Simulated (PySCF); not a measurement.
Computed vibrations of [Hf(NC)3]+

[Hf(NC)3]+ (singlet). PySCF 2.14.0, RKS PBE0, Hf def2-SVP with ECP60, N def2-SVP, C def2-SVP; non-relativistic Hamiltonian with scalar-relativistic core potentials where named; density fitting; no spin-orbit coupling. Central differences of gradients.

```xyz
7

Hf    0.0000    0.0000    0.2981
N     1.8366    0.0000   -0.4552
C     2.9293    0.0000   -0.9590
N    -0.9183    1.5906   -0.4552
C    -1.4647    2.5369   -0.9590
N    -0.9183   -1.5906   -0.4552
C    -1.4647   -2.5369   -0.9590
```

Run from Python with OMP_NUM_THREADS=2. Where DIIS fails, smearing, a level shift and second-order steps follow.
It took 53 s on 2 threads of Arm Neoverse V1 (shared host).

What are the harmonic wavenumbers and infrared intensities?

Modes are labelled in C3v; negative numbers are unstable modes, those under 60 cm⁻¹ near the noise; a finer grid moves soft modes by up to 10 cm⁻¹.
| cm⁻¹ | km/mol | symmetry |
| --- | --- | --- |
| 65 | 7.2 | a1 |
| 72 | 1.3 | e |
| 72 | 1.3 | e |
| 160 | 1.2 | e |
| 160 | 1.2 | e |
| 160 | 0.0 | a2 |
| 210 | 11.8 | a1 |
| 242 | 1.1 | e |
| 242 | 1.1 | e |
| 541 | 140.0 | e |
| 541 | 140.0 | e |
| 543 | 11.6 | a1 |
| 2023 | 1367.5 | e |
| 2023 | 1367.5 | e |
| 2082 | 209.3 | a1 |

Is this a minimum?

Yes. Ideal gas at 298.15 K and 1 bar: S = 404.6 J/(mol K), Cp = 118.9 J/(mol K), H − H(0 K) = 26.7 kJ/mol (rigid rotor, harmonic modes, spin degeneracy alone).
